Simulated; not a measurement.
Reactions of FH8N3Si2, SMILES `N[SiH2]N[SiH](N)F`.

Gas-phase electronic energies from the program, PBE0-D4/def2-TZVP geometries. CBS: MP2 limit from def2 TZ/QZ plus the TZ coupled-cluster correction, frozen cores. This one scheme is used for every species. Functionals use def2-TZVPP. Elements past krypton have def2 core potentials. For Te outer-core shells are correlated without core-valence functions, which leaves a few kJ/mol of doubt a bond. Each species was taken in one conformer, which may not be the lowest.

```json
{"reaction": "`N[SiH2]N[SiH](N)F` + `N[SiH](Cl)[Si](N)(Cl)Cl` → `N[SiH2][Si](N)(Cl)Cl` + `N[Si@H](F)N[Si@@H](N)Cl`", "PBE-D4 (kJ/mol)": "7", "HF/CBS(def2) (kJ/mol)": "-7", "CCSD(T)/CBS(def2) (kJ/mol)": "3"}
{"reaction": "`N[SiH2]N[SiH](N)F` + H₂Te → `N[SiH2][TeH]` + `N[SiH](N)F`", "PBE-D4 (kJ/mol)": "-2", "HF/CBS(def2) (kJ/mol)": "10", "CCSD(T)/CBS(def2) (kJ/mol)": "6"}
{"reaction": "`N[SiH2]N[SiH](N)F` + `FC(F)=C(F)Cl` → `N[SiH2]N[SiH](N)Cl` + `FC(F)=C(F)F`", "PBE-D4 (kJ/mol)": "51", "HF/CBS(def2) (kJ/mol)": "53", "CCSD(T)/CBS(def2) (kJ/mol)": "63"}
{"reaction": "`N[SiH2]N[SiH](N)F` + HCl → `N[SiH](F)Cl` + `N[SiH2]N`", "PBE-D4 (kJ/mol)": "-24", "HF/CBS(def2) (kJ/mol)": "-33", "CCSD(T)/CBS(def2) (kJ/mol)": "-22"}
{"reaction": "`N[SiH2]N[SiH](N)F` + `[CH3][AlH2]` → `N[SiH2]F` + `N[SiH2]N[CH2][AlH2]`", "PBE-D4 (kJ/mol)": "177", "HF/CBS(def2) (kJ/mol)": "183", "CCSD(T)/CBS(def2) (kJ/mol)": "187"}
```

Largest T1 diagnostic: 0.013, for `FC(F)=C(F)F`.

Wall times of runs on species here (2 to 14 atoms): PBE-D4/def2-TZVPP single point (16 runs), 0.25 to 12 s each on 2 to 4 threads, plus one NVIDIA H100 GPU for 5 of the runs; PBE0-D4/def2-TZVP vibrational analysis (9 runs), 1.5 s to 2.3 min each on 2 threads. They ran on various AMD EPYC, Arm Neoverse and Intel Xeon processors (where recorded). Some hosts and some GPUs were shared, and the program was a development build.
